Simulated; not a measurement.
**Ligand exchange: Si(CH3)2F2 + SiH3Cl → Si(CH3)(SiH3)F2 + CH3Cl**

Species: Si(CH3)2F2 (difluorodimethylsilane), singlet; SiH3Cl (chlorosilane) `[SiH3]Cl`, singlet; Si(CH3)(SiH3)F2, singlet; CH3Cl (chloromethane) `CCl`, singlet. The partners trade CH3 for SiH3: Si–CH3 and Cl–SiH3 bonds give way to Si–SiH3 and Cl–CH3.

Shapes, held fixed at every level: PBE0-D4/def2-TZVP. Programs: an electronic-structure code. The zero-point and thermal change to 298 K, harmonic and unscaled (PBE0-D4/def2-TZVP), is +0.8 kJ/mol.

| level | kind | ΔH(298 K) (kJ/mol) | less CCSD(T)/CBS estimate |
| --- | --- | --- | --- |
| HF/def2-TZVPP | Hartree–Fock | +195.7 | +9.3 |
| SPW92/def2-TZVPP | LDA | +171.2 | -15.2 |
| B3LYP-D4/def2-TZVPP | global hybrid | +178.3 | -8.1 |
| BHLYP-D4/def2-TZVPP | global hybrid | +188.3 | +1.9 |
| r2SCAN0-D4/def2-TZVPP | global hybrid | +189.2 | +2.8 |
| wB97X-V/def2-TZVPP | range-separated hybrid | +180.8 | -5.6 |
| MP2/def2-SVP | perturbation theory | +194.1 | +7.7 |
| CCSD(T)/CBS estimate | coupled cluster or CI | +186.4 | 0.0 |

The highest level, CCSD(T)/CBS estimate, gives ΔH(298 K) = +186.4 kJ/mol; the levels span +171.2 to +195.7. The column of differences is taken from that level and isn't an error. No measured value is set beside it here. The CBS estimate extrapolates MP2 from def2-TZVPP and def2-QZVPP and adds CCSD(T) − MP2 in the triple-zeta set, cores frozen.

Cost: 32 of the runs behind this (inputs of 5 to 11 atoms) needed 0.45 s to 2.8 min of wall time each (median 3.4 s), on 2 to 4 threads of Arm Neoverse V1 or Arm Neoverse V2 (where recorded). Of these: BHLYP-D4/def2-TZVPP single point (4 runs), 1.2 to 3.2 s each; CCSD(T)/def2-TZVPP single point (4 runs), 2.6 s to 2.8 min each. This isn't a like-for-like benchmark. Some hosts were shared with other jobs. The program was a development build.
